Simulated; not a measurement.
Consider the ligand exchange at the Al–C bond: `[AlH2][CH2][SiH3]` + `[SiH3][AlH][SH]` → `[AlH2][S][AlH][SiH3]` + `C[SiH3]`.

Computed with an electronic-structure code on PBE0-D4/def2-TZVP structures; ΔE is electronic, products minus reactants. CCSD(T)/CBS is the MP2 limit (def2-TZVPP, def2-QZVPP) plus CCSD(T) − MP2 in def2-TZVPP, frozen cores. This one scheme is used for every species. Functionals use def2-TZVPP. Each species was taken in one conformer, which may not be the lowest. Close contacts that the SMILES don't draw, and that count in the energies: H···Al 2.01 Å in `[AlH2][S][AlH][SiH3]`.

| species | BHLYP energy (Eh) |
| --- | --- |
| `[AlH2][CH2][SiH3]` | -574.22921 |
| `[SiH3][AlH][SH]` | -933.17661 |
| `[AlH2][S][AlH][SiH3]` | -1176.24341 |
| `C[SiH3]` | -331.20404 |

Work out ΔE.

ΔE = (-1176.24341) + (-331.20404) − (-574.22921) − (-933.17661) = -0.04163 Eh = -1.13 eV. CCSD(T)/CBS gives -1.25 eV.

What do rigid-rotor, harmonic-oscillator terms from PBE0-D4/def2-TZVP frequencies (298.15 K, 1 bar) make of the CCSD(T)/CBS value? (Estimate.)

The calculation gave: ΔZPE = +0.12 eV, ΔH = -1.15 eV, ΔS = -46 J/(mol·K), ΔG = -1.01 eV. Modes under 50 cm⁻¹ make the entropy rough.

Largest T1 diagnostic among the species: 0.013.

The D4 term adds −0.08 eV with B3LYP and −0.04 eV with PBE0; it sums over pairs of atoms, weighted by their polarisabilities, and B3LYP, whose exchange is more repulsive, gets the larger term. Leaving LDA and LC-ωPBE aside and taking each functional with its dispersion term where it has one, the values, not all of them listed here, spread over 0.17 eV, from r2SCAN0-D4 to BLYP-D4. LDA lies −0.12 eV from PBE without D4.

B3LYP here is the variant with VWN-RPA as its local correlation; programs differ in this.

Wall times of runs on species here (8 to 10 atoms): BLYP-D4/def2-TZVPP single point (4 runs), 0.65 to 6 s each; PBE0-D4/def2-TZVPP single point (4 runs), 0.7 to 8.5 s each; PBE0-D4/def2-TZVP relaxation (4 runs), 2.9 s to 2.3 min each; PBE0-D4/def2-TZVP vibrational analysis (4 runs), 18 s to 4.4 min each. They ran on 2 to 4 threads of various Arm Neoverse and Intel Xeon processors. The hosts were shared, and the program was a development build.
